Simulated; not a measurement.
Input (wB97M-V/def2-TZVPD):

Input:
```yaml
crystal:
  periodic: [false, false, false]
  atoms:
    - {symbol: C, position_ang: [-0.38439883, -0.12903652, -0.05555439]}
    - {symbol: O, position_ang: [-0.39962503, -0.10221980, 1.12034530]}
    - {symbol: O, position_ang: [0.64197255, 0.18977062, -0.85659836]}
    - {symbol: H, position_ang: [0.36761280, 0.07381259, -1.77664916]}
basis:
  gaussian:
    orbitals: def2-TZVPD
hamiltonian:
  xc: {name: wB97M-V}
magnetization: {spin_polarized: true, initial_magnetization: 1}
output: {forces: true}
```

Output:

```
Functional definition: wB97M-V
integrals: 0.04 GiB planned
593 factors; their error is unknown
integrals: 0.07 GiB planned
187 factors; integrals over basis functions are off by at most 3.6e-5 eV
mean field: 0.59 GiB planned
mean field evaluation 1: about -5142.6176 eV, gradient 3.4e1 eV
mean field evaluation 2: about -5140.5086 eV, gradient 4.4e1 eV
mean field evaluation 4: about -5146.4464 eV, gradient 2.2e0 eV
mean field evaluation 8: about -5146.4696 eV, gradient 5.9e-2 eV
mean field evaluation 16: about -5146.4762 eV, gradient 3.7e-4 eV
mean field -5146.47617435 eV, -189.1295110005 hartree, gradient 3.8e-5 eV, S^2 0.752903; 0 other end points of the search recorded, 0 dependent functions left out
the calculation of the forces begins
reference -5146.47623077 eV, -189.1295130738 hartree; 12, 11 occupied and 114, 115 virtual orbitals, 593 factors
Total energy: -5146.47623077 eV, -189.1295130738 hartree
Atom 0 at    -0.384399    -0.129037    -0.055554 Å, force     0.030208     0.015094     0.187147 eV/Å
Atom 1 at    -0.399625    -0.102220     1.120345 Å, force     0.026498     0.001023    -0.286645 eV/Å
Atom 2 at     0.641973     0.189771    -0.856598 Å, force    -0.051489    -0.016865     0.008005 eV/Å
Atom 3 at     0.367613     0.073813    -1.776649 Å, force    -0.005218     0.000748     0.091493 eV/Å
Dipole moment:     0.029959    -0.006883    -0.620706 e Å
```

It need not be the lowest isomer of its formula.
